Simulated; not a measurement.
The same path of F4H3O2Ta (10 atoms, charge 0, multiplicity 1) was run twice with different band settings. Lost on the way: O8–H10. Made: F2–H10.

Theory: RKS B3LYP-D4/def2-SVP.

Relaxed end points:

```xyz
10
Properties=species:S:1:pos:R:3
Ta 0.024 -0.139 0.184
F 1.819 -0.778 0.210
O -0.299 -0.847 1.902
H -0.323 -0.997 2.849
F 0.544 0.853 -1.367
F -1.271 1.232 0.459
F -0.901 -1.440 -0.789
O 1.210 1.561 1.202
H 0.821 2.434 1.030
H 2.137 1.588 0.918
```

```xyz
10
Properties=species:S:1:pos:R:3
Ta -0.170 0.314 0.220
F 2.086 -0.344 0.282
O -0.349 -0.355 1.988
H -0.277 -1.011 2.686
F 0.358 0.854 -1.518
F -1.853 1.115 0.138
F -0.334 -1.439 -0.460
O 1.073 1.725 0.886
H 1.031 2.029 1.804
H 2.197 0.579 0.571
```

Common settings: movable images 9; climbing image yes; spring 5.0 eV/Å²; optimiser quadratic models (default); force threshold 0.03 eV/Å; iteration limit 60; end points relaxed.

| run | start path |
| --- | --- |
| 1 | through a guess of the saddle point |
| 2 | straight line |

(1) What does each run give, and how far can it be trusted?

Answers

(1) Run 1: converged after 24 iterations, highest image 1.018 eV above the first end. A vibrational analysis at the climbing image gives one clearly imaginary mode, 377i cm⁻¹: a first-order saddle point.
Run 2: converged after 12 iterations, highest image 1.018 eV above the first end. Another band between the same ends (9 images) ends at a top of the same energy, where a vibrational analysis finds 1 clearly imaginary mode.
The orbitals stay closed-shell, which can raise the energy where a bond breaks towards radicals; this wasn't checked here.

Wall time of the runs: B3LYP-D4/def2-SVP relaxation (2 runs, 10 atoms), 38 to 56 s each; B3LYP-D4/def2-SVP vibrational analysis, 94 s; B3LYP-D4/def2-SVP path search (2 runs, 10 atoms), 4.4 to 8.1 min each. They ran on 4 threads of Arm Neoverse V2. Launch command: `dft run input.yaml --threads 4 --pin off --max-ram 5120MiB --backend cpu --events-out ev --progress --plain --runs-dir out`. The times give a sense of scale, and aren't a controlled comparison. The hosts were shared, so the times are rough. The program was a development build.
